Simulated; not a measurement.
Consider the redistribution: `[CH3][Al]([OH])[O][SiH3]` + `[NH2][Mg][O][SiH3]` → `[CH3][Al]([NH2])[OH]` + `[SiH3][O][Mg][O][SiH3]`.

Calculated with an electronic-structure code (gas phase, PBE0-D4/def2-TZVP geometries, no zero-point term in ΔE). CCSD(T)/CBS adds triple-zeta CCSD(T) − MP2 to the extrapolated MP2 energy (def2 sets, frozen cores). DFT in def2-TZVPP. For Mg outer-core shells are correlated without core-valence functions, which leaves a few kJ/mol of doubt a bond. Each species was taken in one conformer, which may not be the lowest.

| level | ΔE (eV) |
| --- | --- |
| BLYP-D4 | -0.18 |
| ωB97M-V | -0.20 |
| MP2/def2-TZVPP | -0.22 |
| SCS-MP2/def2-TZVPP | -0.22 |

(1) What does CCSD(T)/CBS give? (An estimate is asked.)

Largest T1 diagnostic among the species: 0.012.

## Answers

(1) The program gave: -0.29 eV. The listed levels differ from it by 0.11, 0.09, 0.07, 0.07 eV.

Leaving LDA and LC-ωPBE aside and taking each functional with its dispersion term where it has one, the values, not all of them listed here, spread over 0.04 eV, from PBE-QIDH to BLYP-D4.

CCSD(T)/CBS has its own doubt, a few kJ/mol and more with outer-core shells, so smaller differences from it don't rank the levels.

Wall times of runs on species here (9 to 12 atoms): BLYP-D4/def2-TZVPP single point (4 runs), 1.6 to 2.9 s each; PBE0-D4/def2-TZVP vibrational analysis (4 runs), 2 to 2.3 min each. They ran on 2 to 4 threads of Arm Neoverse V2 or Intel Xeon at 2.6 GHz (where recorded). Some hosts were shared, and the program was a development build.
